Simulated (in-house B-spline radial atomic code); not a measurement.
Radial electron density of Ra IV (Ra3+), [Ar] 3d10 4s1 4p6 4d10 4f14 5s2 5p6 5d10 6s2 6p6. Method: Dirac-Kohn-Sham B3LYP, spherical fractional occupations, Fermi nucleus of rms radius 5.7211 fm. Calculated with a radial B-spline atomic code at the basis-set limit.

Caution: exact exchange at fractional occupations of open shells leaves self-interaction of up to several eV.

Columns: r (bohr), 4πr²n(r) (electrons per bohr), bar.

```
0.000353    3.984 #
 0.00044    5.556 #
0.000548    7.687 ##
0.000682    10.56 ###
 0.00085    14.42 ####
 0.00106    19.55 #####
 0.00132    26.19 #######
 0.00164    34.57 #########
 0.00205    45.32 ############
 0.00255    58.03 ###############
 0.00318    72.89 ###################
 0.00396    88.99 #######################
 0.00494    105.3 ############################
 0.00615    119.5 ###############################
 0.00766    129.5 ##################################
 0.00955    133.2 ###################################
  0.0119    130.1 ##################################
  0.0148      123 ################################
  0.0185    117.6 ###############################
   0.023    121.2 ################################
  0.0287    136.8 ####################################
  0.0357    157.2 #########################################
  0.0445      168 ############################################
  0.0554    158.9 ##########################################
  0.0691    140.2 #####################################
   0.086    136.8 ####################################
   0.107    153.4 ########################################
   0.134    158.9 ##########################################
   0.166    130.8 ##################################
   0.207    99.53 ##########################
   0.258    102.2 ###########################
   0.322    110.8 #############################
   0.401    86.94 #######################
     0.5    52.26 ##############
   0.622    37.45 ##########
   0.776    32.28 ########
   0.966    22.72 ######
     1.2    13.62 ####
     1.5    9.037 ##
    1.87    6.201 ##
    2.33     3.23 #
     2.9    1.103 
    3.61   0.2263 
     4.5  0.02456 
    5.61 0.001203 
    6.99 2.349e-05
```

On this grid the curve has 4 maxima, near 0.00955, 0.0445, 0.134, 0.322 bohr.

The 6p3/2 radial function P(r) = rR(r), positive near the nucleus, with its small component Q(r) (sign convention: Q ≈ (P' + κP/r)/2c):

| r (bohr) | P | Q |
| --- | --- | --- |
| 0.00106 | 0.001115 | -0.0001848 |
| 0.00164 | 0.002484 | -0.0004122 |
| 0.00255 | 0.005499 | -0.0009157 |
| 0.00396 | 0.01187 | -0.001988 |
| 0.00615 | 0.02472 | -0.004178 |
| 0.00955 | 0.04859 | -0.008353 |
| 0.0148 | 0.08677 | -0.0154 |
| 0.023 | 0.1326 | -0.02518 |
| 0.0357 | 0.1491 | -0.03346 |
| 0.0554 | 0.06723 | -0.03028 |
| 0.086 | -0.1234 | -0.007965 |
| 0.134 | -0.1946 | 0.01743 |
| 0.207 | 0.0998 | 0.01222 |
| 0.322 | 0.2771 | -0.01098 |
| 0.5 | -0.2186 | -0.006618 |
| 0.776 | -0.3766 | 0.008052 |
| 1.2 | 0.4044 | 0.003515 |
| 1.87 | 0.8409 | -0.003668 |
| 2.9 | 0.4385 | -0.002597 |
| 4.5 | 0.07203 | -0.0004507 |
| 6.99 | 0.002343 | -1.47e-05 |

Run time: the calculation behind this needed 1.3 s of wall time on one thread (processor not recorded).
